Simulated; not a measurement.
The numbers below are computed, except where a source is named.
Hs0.625+, configuration [Ar] 3d10 4s(up 1, down 0.375) 4p6 4d10 4f14 5s2 5p6 5d10 5f14 6s2 6p6 6d6 7s2 (fractional occupations, a model configuration).

Code: a radial shooting solver on a logarithmic mesh with Libxc functionals. Model: scalar-relativistic Kohn-Sham, r2SCAN, spin-polarised, spherical densities, finite nucleus; open shells are filled with parallel spins first (spin-orbit coupling, left out, can overturn this in heavy ions); meta-GGA in the generalised Kohn-Sham scheme; Fermi nuclear charge, rms radius 5.97 fm (estimated from 0.836 A^(1/3) + 0.57 fm).

Energy parts (hartree):
| part | energy |
|---|---|
| total | -42470.8011 |
| kinetic | 54540.5742 |
| electron-nucleus | -111623.0409 |
| Hartree | 15245.2146 |
| exchange-correlation | -633.5489 |

Orbitals (lengths in bohr, moments of r in powers of bohr; <r^-3> diverges for s and p1/2; r(max) is where P^2 peaks; r(90%) holds 90 % of the orbital's charge):
| orbital | occ. | eigenvalue (hartree) | <r^4> | r(max) | r(90%) | <r^-3> |
|---|---|---|---|---|---|---|
| 1s up | 1 | -6407.271 | 7.845e-08 | 0.005801 | 0.0199 | - |
| 1s down | 1 | -6407.218 | 7.845e-08 | 0.005801 | 0.0199 | - |
| 2s up | 1 | -1283.970 | 9.789e-06 | 0.03681 | 0.0696 | - |
| 2s down | 1 | -1283.934 | 9.789e-06 | 0.03681 | 0.0696 | - |
| 2p up | 3 | -989.5061 | 0.00001108 | 0.03346 | 0.0717 | 97530 |
| 2p down | 3 | -989.4724 | 0.00001108 | 0.03346 | 0.0717 | 97530 |
| 3s up | 1 | -342.0370 | 0.0003459 | 0.1059 | 0.169 | - |
| 3s down | 1 | -342.0067 | 0.0003459 | 0.1059 | 0.169 | - |
| 3p up | 3 | -262.8181 | 0.0004869 | 0.1132 | 0.185 | 25310 |
| 3p down | 3 | -262.7906 | 0.0004867 | 0.1132 | 0.185 | 25310 |
| 3d up | 5 | -210.7714 | 0.0003893 | 0.09361 | 0.175 | 2338 |
| 3d down | 5 | -210.7355 | 0.0003892 | 0.09362 | 0.175 | 2338 |
| 4s up | 1 | -96.55686 | 0.006471 | 0.2346 | 0.349 | - |
| 4s down | 0.375 | -96.45067 | 0.006476 | 0.2346 | 0.349 | - |
| 4p up | 3 | -70.75889 | 0.01005 | 0.2591 | 0.390 | 7272 |
| 4p down | 3 | -70.66793 | 0.01006 | 0.2592 | 0.390 | 7264 |
| 4d up | 5 | -50.81436 | 0.01221 | 0.2616 | 0.411 | 631.7 |
| 4d down | 5 | -50.73028 | 0.01224 | 0.2617 | 0.412 | 631.1 |
| 4f up | 7 | -31.81235 | 0.01136 | 0.2216 | 0.406 | 147.7 |
| 4f down | 7 | -31.73939 | 0.01139 | 0.2216 | 0.406 | 147.7 |
| 5s up | 1 | -24.31504 | 0.09736 | 0.4702 | 0.684 | - |
| 5s down | 1 | -24.28467 | 0.09758 | 0.4704 | 0.685 | - |
| 5p up | 3 | -15.84597 | 0.1714 | 0.5327 | 0.789 | 1999 |
| 5p down | 3 | -15.82432 | 0.1718 | 0.5330 | 0.790 | 1996 |
| 5d up | 5 | -8.66503 | 0.3018 | 0.5864 | 0.911 | 152.2 |
| 5d down | 5 | -8.64833 | 0.3014 | 0.5868 | 0.911 | 152.1 |
| 6s up | 1 | -4.26071 | 1.938 | 0.9500 | 1.45 | - |
| 6s down | 1 | -4.21639 | 1.867 | 0.9475 | 1.43 | - |
| 6p up | 3 | -2.10607 | 5.071 | 1.153 | 1.84 | 356.9 |
| 5f up | 7 | -2.03238 | 0.9281 | 0.6595 | 1.20 | 24.39 |
| 6p down | 3 | -2.01451 | 4.837 | 1.144 | 1.82 | 371.7 |
| 5f down | 7 | -2.01104 | 0.8902 | 0.6595 | 1.19 | 24.58 |
| 7s up | 1 | -0.51253 | 81.59 | 2.250 | 3.70 | - |
| 6d up | 5 | -0.46682 | 31.04 | 1.546 | 2.90 | 14.24 |
| 7s down | 1 | -0.43420 | 107.3 | 2.344 | 3.97 | - |
| 6d down | 1 | -0.35375 | 40.41 | 1.537 | 3.08 | 13.83 |

The highest occupied level is 6d down at -9.626 eV. The electron density at the nucleus is 2.811e+07 e/bohr^3 (large components only). The spin density at the nucleus is 86442 e/bohr^3 (1s 350, 2s 117, 3s 126, 4s 85735, 5s 42, 6s -180, 7s 253). Summed over all electrons, <r^2> = 75.05 bohr^2, which gives a Langevin (diamagnetic) susceptibility term of -59.4 x 10^-6 cm^3/mol. The density falls to 0.001 e/bohr^3 at r = 4.36 bohr. Spin moment in Bohr magnetons: 4.625.

Cost: the run behind this took 0.56 s of wall time on one thread (processor not recorded).
